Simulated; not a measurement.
Charge is removed step by step from the 6d level of neutral protactinium, starting from [Rn] 5f2 6d1 7s2. Calculated with a radial shooting solver on a logarithmic mesh with Libxc functionals: scalar-relativistic Kohn-Sham, PBE, spin-unpolarised, spherical densities, point nucleus.

removed (e) = 0: E - E(0) (eV) 0.000; eigenvalue (eV) -2.366; E minus straight line (eV) 0.000
removed (e) = 0.125: E - E(0) (eV) 0.339; eigenvalue (eV) -3.067; E minus straight line (eV) -0.334
removed (e) = 0.25: E - E(0) (eV) 0.768; eigenvalue (eV) -3.796; E minus straight line (eV) -0.578
removed (e) = 0.375: E - E(0) (eV) 1.289; eigenvalue (eV) -4.549; E minus straight line (eV) -0.729
removed (e) = 0.5: E - E(0) (eV) 1.906; eigenvalue (eV) -5.325; E minus straight line (eV) -0.785
removed (e) = 0.625: E - E(0) (eV) 2.621; eigenvalue (eV) -6.123; E minus straight line (eV) -0.743
removed (e) = 0.75: E - E(0) (eV) 3.437; eigenvalue (eV) -6.941; E minus straight line (eV) -0.599
removed (e) = 0.875: E - E(0) (eV) 4.357; eigenvalue (eV) -7.779; E minus straight line (eV) -0.353
removed (e) = 1: E - E(0) (eV) 5.382; eigenvalue (eV) -8.634; E minus straight line (eV) 0.000

Removing the whole electron costs 5.382 eV by Delta-SCF, against 2.366 eV from minus the eigenvalue at the starting occupation. Slater's transition state (half an electron removed) gives 5.325 eV. Integrating minus the eigenvalue over the occupation (Janak's theorem) gives 5.383 eV. In this scalar-relativistic scheme the density is built from large components alone, so the theorem holds only approximately. The mean slope of the eigenvalue, de/dn, is 6.27 eV per electron. Ionisation energy of Pa in the NIST Atomic Spectra Database: 5.9 eV (semi-empirical).

Beside tabulated values, note that spin-unpolarised runs miss the spin-polarisation part of the exchange energy of open shells, and scalar-relativistic runs lack spin-orbit coupling.

Time and hardware: 9 timed runs behind this took 0.27 to 0.29 s of wall time each (median 0.28 s), on one thread (processor not recorded).
